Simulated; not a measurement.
Species: Fl I. Configuration: [Rn] 5f14 6d10 7s2 7p2 (a chosen configuration; the ground configuration is not known).

Method: scalar-relativistic Kohn-Sham, SOGGA, spin-polarised, spherical densities, finite nucleus; open shells are filled with parallel spins first (spin-orbit coupling, left out, can overturn this in heavy ions); Fermi nuclear charge, rms radius 6.1 fm (estimated from 0.836 A^(1/3) + 0.57 fm); computed with a radial shooting solver on a logarithmic mesh with Libxc functionals.

Energy parts (hartree):
part                        energy
total                  -49219.0079
kinetic                 66199.5891
electron-nucleus      -132127.4778
Hartree                 17403.6968
exchange-correlation     -694.8161

Orbitals (lengths in bohr, moments of r in powers of bohr; r(max) is where P^2 peaks):
| orbital | occ. | eigenvalue (hartree) | <r^4> | r(max) | <1/r> |
|---|---|---|---|---|---|
| 1s up | 1 | -7414.694 | 5.540e-08 | 0.005010 | 196.2 |
| 1s down | 1 | -7414.693 | 5.540e-08 | 0.005010 | 196.2 |
| 2s up | 1 | -1523.207 | 6.651e-06 | 0.03308 | 46.31 |
| 2s down | 1 | -1523.207 | 6.651e-06 | 0.03308 | 46.31 |
| 2p up | 3 | -1129.255 | 8.420e-06 | 0.03108 | 32.16 |
| 2p down | 3 | -1129.254 | 8.420e-06 | 0.03108 | 32.16 |
| 3s up | 1 | -410.0943 | 0.0002382 | 0.09618 | 16.40 |
| 3s down | 1 | -410.0941 | 0.0002382 | 0.09618 | 16.40 |
| 3p up | 3 | -305.2858 | 0.0003653 | 0.1054 | 12.60 |
| 3p down | 3 | -305.2856 | 0.0003653 | 0.1054 | 12.60 |
| 3d up | 5 | -244.0041 | 0.0002973 | 0.08758 | 11.29 |
| 3d down | 5 | -244.0039 | 0.0002973 | 0.08758 | 11.29 |
| 4s up | 1 | -118.2303 | 0.004432 | 0.2134 | 7.156 |
| 4s down | 1 | -118.2301 | 0.004432 | 0.2134 | 7.156 |
| 4p up | 3 | -84.34904 | 0.007396 | 0.2407 | 5.740 |
| 4p down | 3 | -84.34877 | 0.007396 | 0.2407 | 5.740 |
| 4d up | 5 | -61.06001 | 0.009018 | 0.2436 | 5.122 |
| 4d down | 5 | -61.05973 | 0.009017 | 0.2436 | 5.122 |
| 4f up | 7 | -39.76351 | 0.008096 | 0.2049 | 4.755 |
| 4f down | 7 | -39.76324 | 0.008096 | 0.2049 | 4.755 |
| 5s up | 1 | -31.25974 | 0.06309 | 0.4242 | 3.398 |
| 5s down | 1 | -31.25927 | 0.06309 | 0.4242 | 3.398 |
| 5p up | 3 | -19.92224 | 0.1177 | 0.4888 | 2.751 |
| 5p down | 3 | -19.92178 | 0.1177 | 0.4888 | 2.751 |
| 5d up | 5 | -11.38077 | 0.1995 | 0.5370 | 2.352 |
| 5d down | 5 | -11.38016 | 0.1995 | 0.5370 | 2.352 |
| 5f up | 7 | -3.60899 | 0.4502 | 0.5883 | 1.925 |
| 5f down | 7 | -3.60816 | 0.4501 | 0.5883 | 1.925 |
| 6s up | 1 | -5.96379 | 1.048 | 0.8344 | 1.562 |
| 6s down | 1 | -5.96254 | 1.048 | 0.8344 | 1.562 |
| 6p up | 3 | -2.84332 | 2.693 | 1.015 | 1.196 |
| 6p down | 3 | -2.84240 | 2.681 | 1.015 | 1.196 |
| 6d up | 5 | -0.62789 | 12.99 | 1.296 | 0.8352 |
| 6d down | 5 | -0.61956 | 12.17 | 1.293 | 0.8425 |
| 7s up | 1 | -0.57572 | 43.88 | 1.892 | 0.5869 |
| 7s down | 1 | -0.54806 | 40.97 | 1.874 | 0.5975 |
| 7p up | 2 | -0.13178 | 364.4 | 2.848 | 0.3536 |
| 7p down | 0 | -0.08351 | 382.3 | 2.796 | 0.3572 |

The highest occupied level is 7p up at -3.586 eV. Spin moment in Bohr magnetons: 2.

Run time: the run behind this took 0.38 s (wall time) on one thread (processor not recorded).
